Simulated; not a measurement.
Species: the einsteinium ion Es78+. Configuration: [Ar] 3d3.

All-electron calculation, Dirac Kohn-Sham, PBE, spin-unpolarised, spherical densities, finite nucleus; open shells fill j = l - 1/2 first; Fermi nuclear charge, rms radius 5.85 fm (estimated from 0.836 A^(1/3) + 0.57 fm). Program: a radial shooting solver on a logarithmic mesh with Libxc functionals.

Energy parts (hartree):
total: -26674.1630
kinetic: 35775.7410
electron-nucleus: -64874.3818
Hartree: 2722.2312
exchange-correlation: -297.7535

Orbitals (lengths in bohr, moments of r in powers of bohr; r(max) is where P^2 peaks):
[
 {"orbital": "1s1/2", "occ.": "2", "eigenvalue (hartree)": "-5338.803", "<r>": "0.01220", "<r^4>": "1.313e-07", "r(max)": "0.007066", "<1/r>": "140.6"},
 {"orbital": "2s1/2", "occ.": "2", "eigenvalue (hartree)": "-1218.260", "<r>": "0.05004", "<r^4>": "0.00001665", "r(max)": "0.04314", "<1/r>": "36.40"},
 {"orbital": "2p1/2", "occ.": "2", "eigenvalue (hartree)": "-1189.195", "<r>": "0.04002", "<r^4>": "9.228e-06", "r(max)": "0.03004", "<1/r>": "36.40"},
 {"orbital": "2p3/2", "occ.": "4", "eigenvalue (hartree)": "-982.9168", "<r>": "0.05104", "<r^4>": "0.00001966", "r(max)": "0.03984", "<1/r>": "24.99"},
 {"orbital": "3s1/2", "occ.": "2", "eigenvalue (hartree)": "-467.9102", "<r>": "0.1259", "<r^4>": "0.0005011", "r(max)": "0.1195", "<1/r>": "13.79"},
 {"orbital": "3p1/2", "occ.": "2", "eigenvalue (hartree)": "-456.1639", "<r>": "0.1171", "<r^4>": "0.0004077", "r(max)": "0.1096", "<1/r>": "13.71"},
 {"orbital": "3p3/2", "occ.": "4", "eigenvalue (hartree)": "-402.2334", "<r>": "0.1344", "<r^4>": "0.0006729", "r(max)": "0.1273", "<1/r>": "10.61"},
 {"orbital": "3d3/2", "occ.": "3", "eigenvalue (hartree)": "-386.3228", "<r>": "0.1143", "<r^4>": "0.0003884", "r(max)": "0.09624", "<1/r>": "10.46"},
 {"orbital": "3d5/2", "occ.": "0", "eigenvalue (hartree)": "-375.3122", "<r>": "0.1193", "<r^4>": "0.0004461", "r(max)": "0.1008", "<1/r>": "9.891"}
]

The highest occupied level is 3d3/2 at -10512.4 eV. The electron density at the nucleus is 1.11e+07 e/bohr^3. The density falls to 0.001 e/bohr^3 at r = 0.44 bohr. For comparison, the ionisation energy in NIST's Atomic Spectra Database is 10590 eV (theoretical). In exact Kohn-Sham theory the highest level is minus the ionisation energy, but local and semilocal functionals leave it too shallow, through self-interaction and a potential that decays too fast; potentials with the right tail come closer.

Beside tabulated values, note that spin-unpolarised runs miss the spin-polarisation part of the exchange energy of open shells.

The run behind this needed 0.07 s of wall time on one thread (processor not recorded).
